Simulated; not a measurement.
# Nudged elastic band run: BCl2FH

input.yaml

```yaml
crystal:
  periodic: [false, false, false]
  atoms:
    - { symbol: B, position_ang: [0.0, 8.0e-06, -0.228988] }
    - { symbol: H, position_ang: [0.0, 0.0, 1.748805] }
    - { symbol: Cl, position_ang: [1.539548, -3.0e-06, -0.984555] }
    - { symbol: Cl, position_ang: [-1.539548, -3.0e-06, -0.984555] }
    - { symbol: F, position_ang: [0.0, -1.0e-06, 2.689294] }
magnetization:
  spin_polarized: true
  initial_magnetization: 1
basis:
  gaussian: { orbitals: def2-SVP }
hamiltonian:
  xc: cam_b3lyp
  dispersion: d4
neb:
  order_check: false
  images: 9
  f_tol: 0.05
  max_iterations: 60
  final_atoms:
    - { symbol: B, position_ang: [0.00030357, 0.26117562, -0.21979106] }
    - { symbol: H, position_ang: [0.00061756, 0.43239395, 1.8587985] }
    - { symbol: Cl, position_ang: [1.53775845, -0.15907625, -0.86651599] }
    - { symbol: Cl, position_ang: [-1.53764261, -0.15907626, -0.86528685] }
    - { symbol: F, position_ang: [-0.00103698, -0.37541606, 2.3327964] }
  initial_path:
    images:
      - { positions_ang: [[0.0, 8.0e-06, -0.228988], [0.0, 0.0, 1.748805], [1.539548, -3.0e-06, -0.984555], [-1.539548, -3.0e-06, -0.984555], [0.0, -1.0e-06, 2.689294]] }
      - { positions_ang: [[0.0, 6.42e-06, -0.18319036], [0.0, 9.0e-08, 1.68704404], [1.5537984, -2.42e-06, -0.97364396], [-1.5537984, -2.42e-06, -0.97364396], [0.0, -6.6e-07, 2.68343524]] }
      - { positions_ang: [[0.0, 4.84e-06, -0.13739272], [0.0, 1.7e-07, 1.62528308], [1.5680488, -1.85e-06, -0.96273292], [-1.5680488, -1.85e-06, -0.96273292], [0.0, -3.1e-07, 2.67757648]] }
      - { positions_ang: [[0.0, 3.26e-06, -0.09159508], [0.0, 2.6e-07, 1.56352212], [1.5822992, -1.27e-06, -0.95182188], [-1.5822992, -1.27e-06, -0.95182188], [0.0, 3.0e-08, 2.67171772]] }
      - { positions_ang: [[0.0, 1.68e-06, -0.04579744], [0.0, 3.5e-07, 1.50176116], [1.5965496, -7.0e-07, -0.94091084], [-1.5965496, -7.0e-07, -0.94091084], [0.0, 3.8e-07, 2.66585896]] }
      - { positions_ang: [[0.0, 9.0e-08, 2.0e-07], [0.0, 4.3e-07, 1.4400002], [1.6108, -1.2e-07, -0.9299998], [-1.6108, -1.2e-07, -0.9299998], [0.0, 7.2e-07, 2.6600002]] }
      - { positions_ang: [[6.071e-05, 0.0522352, -0.04395805], [0.00012351, 0.08647914, 1.52375986], [1.59619169, -0.03181535, -0.91730304], [-1.59616852, -0.03181535, -0.91705721], [-0.0002074, -0.07508264, 2.59455944]] }
      - { positions_ang: [[0.00012143, 0.10447031, -0.0879163], [0.00024702, 0.17295784, 1.60751952], [1.58158338, -0.06363058, -0.90460627], [-1.58153704, -0.06363058, -0.90411462], [-0.00041479, -0.15016599, 2.52911868]] }
      - { positions_ang: [[0.00018214, 0.15670541, -0.13187456], [0.00037054, 0.25943654, 1.69127918], [1.56697507, -0.0954458, -0.89190951], [-1.56690557, -0.0954458, -0.89117203], [-0.00062219, -0.22524935, 2.46367792]] }
      - { positions_ang: [[0.00024286, 0.20894052, -0.17583281], [0.00049405, 0.34591525, 1.77503884], [1.55236676, -0.12726103, -0.87921275], [-1.55227409, -0.12726103, -0.87822944], [-0.00082958, -0.3003327, 2.39823716]] }
      - { positions_ang: [[0.00030357, 0.26117562, -0.21979106], [0.00061756, 0.43239395, 1.8587985], [1.53775845, -0.15907625, -0.86651599], [-1.53764261, -0.15907626, -0.86528685], [-0.00103698, -0.37541606, 2.3327964]] }
```

Command:

```bash
$ dft run input.yaml --threads 2 --pin off --max-ram 3072MiB --backend cpu --events-out ev --progress --plain --runs-dir out
```

Output, in part (warnings, iteration lines, the closing report on the highest movable image, with atoms numbered from 0):

```
NEB end point (image 0): max|allowed force component| = 4.982e-3 eV/Å (the criterion of neb.relax_end_points is 1.000e-2)
NEB end point (image 10): max|allowed force component| = 2.079e-2 eV/Å (the criterion of neb.relax_end_points is 1.000e-2)
NEB iter   1: max|band force component| = 3.588e0 eV/Å  barrier→ = 1.0945 eV  barrier← = 1.1381 eV  Δτ_max = 0.1553 Å  (355 SCF iters)
NEB iter   2: max|band force component| = 2.128e0 eV/Å  barrier→ = 0.5564 eV  barrier← = 0.6000 eV  Δτ_max = 0.1943 Å  (329 SCF iters)
NEB iter   3: max|band force component| = 2.185e0 eV/Å  barrier→ = 0.2884 eV  barrier← = 0.3320 eV  Δτ_max = 0.1022 Å  (337 SCF iters)
NEB iter   4: max|band force component| = 1.027e0 eV/Å  barrier→ = 0.1718 eV  barrier← = 0.2154 eV  Δτ_max = 0.1992 Å  (318 SCF iters)
NEB iter   5: max|band force component| = 1.019e0 eV/Å  barrier→ = 0.0676 eV  barrier← = 0.1112 eV  Δτ_max = 0.1327 Å  (325 SCF iters)
NEB iter   6: max|band force component| = 1.189e0 eV/Å  barrier→ = 0.0395 eV  barrier← = 0.0831 eV  Δτ_max = 0.0676 Å  (327 SCF iters)
NEB iter   7: max|band force component| = 6.587e-1 eV/Å  barrier→ = 0.0033 eV  barrier← = 0.0469 eV  Δτ_max = 0.0666 Å  (324 SCF iters)
NEB iter   8: max|band force component| = 2.013e-1 eV/Å  barrier→ = -0.0012 eV  barrier← = 0.0423 eV  CI = image 1  Δτ_max = 0.0242 Å  (319 SCF iters)
NEB iter   9: max|band force component| = 1.308e-1 eV/Å  barrier→ = -0.0008 eV  barrier← = 0.0428 eV  CI = image 1  Δτ_max = 0.0243 Å  (317 SCF iters)
NEB iter  10: max|band force component| = 5.288e-2 eV/Å  barrier→ = -0.0002 eV  barrier← = 0.0434 eV  CI = image 1  Δτ_max = 0.0131 Å  (318 SCF iters)
NEB iter  11: max|band force component| = 4.817e-2 eV/Å  barrier→ = -0.0000 eV  barrier← = 0.0436 eV  CI = image 1  Δτ_max = 0.0000 Å  (576 SCF iters)
Total energy: -28443.74303967 eV, -1045.2882768465 hartree
Atom 0 at    -0.000050     0.015584    -0.226190 Å, force     0.001406    -0.018759    -0.011472 eV/Å
Atom 1 at     0.000707     0.018034     1.744904 Å, force    -0.000326     0.018388     0.011077 eV/Å
Atom 2 at     1.539381    -0.008237    -0.982057 Å, force     0.001489     0.005089     0.001173 eV/Å
Atom 3 at    -1.539509    -0.009757    -0.981783 Å, force    -0.002563     0.005082     0.001081 eV/Å
Atom 4 at    -0.000529    -0.015623     2.685128 Å, force    -0.000005    -0.009800    -0.001859 eV/Å
Dipole moment:     0.000295     0.009630    -0.631076 e Å
```

The forces met the threshold. The highest image is an end point: on this band no image between the ends rises above it.

Final band:

```csv
image,path coordinate (Å),energy (eV)
0,0.00,0.000
1,0.03,0.000
2,0.12,-0.003
3,0.21,-0.008
4,0.30,-0.015
5,0.38,-0.022
6,0.47,-0.029
7,0.56,-0.035
8,0.65,-0.040
9,0.74,-0.043
10,0.82,-0.044
```

The run took 3.4 min on 2 threads of Arm Neoverse V1, with other jobs on the host, peak memory 0.2 GiB.
